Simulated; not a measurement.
Isolated molecules relaxed with PBE0-D4/def2-TZVP; ΔE leaves out vibrations. CCSD(T)/CBS is the MP2 limit (def2-TZVPP, def2-QZVPP) plus CCSD(T) − MP2 in def2-TZVPP, frozen cores. DFT in def2-TZVPP. B3LYP here is the variant with VWN-RPA as its local correlation; programs differ in this. One conformer a species, not always the lowest.

Consider the redistribution: `NCO[SiH](O)F` + `O[SiH](F)C[SiH3]` → `O[Si@H](F)[Si@H](O)F` + `NCOC[SiH3]`.

| level | ΔE (eV) |
| --- | --- |
| PBE0-D4 | 2.61 |
| B3LYP-D4 | 2.65 |
| ωB97X-V | 2.66 |
| PBE0 | 2.60 |
| HF/def2-TZVPP | 2.91 |
| CCSD/def2-TZVPP | 2.82 |
| CCSD(T)/def2-TZVPP | 2.80 |
| HF/def2-QZVPP | 2.93 |

**Question.** What does CCSD(T)/CBS give? (Estimate.)

**Answer.** Computed: +2.80 eV. The listed levels differ from it by -0.19, -0.15, -0.14, -0.20, 0.11, 0.02, 0.00, 0.13 eV.

Largest T1 diagnostic among the species: 0.013.

From PBE to PBE0 (25 % exact exchange), in def2-TZVPP and without D4, ΔE moves by +0.17 eV.

CCSD(T)/CBS has its own doubt, a few kJ/mol and more with outer-core shells, so smaller differences from it don't rank the levels.

Wall times of runs on species here (10 to 14 atoms): PBE0-D4/def2-TZVPP single point (4 runs), 3.4 to 5.5 s each; CCSD(T)/def2-TZVPP single point (4 runs), 2.8 to 7.4 min each. They ran on 4 threads of Arm Neoverse V1 or Arm Neoverse V2 (where recorded). Some hosts were shared, and the program was a development build.
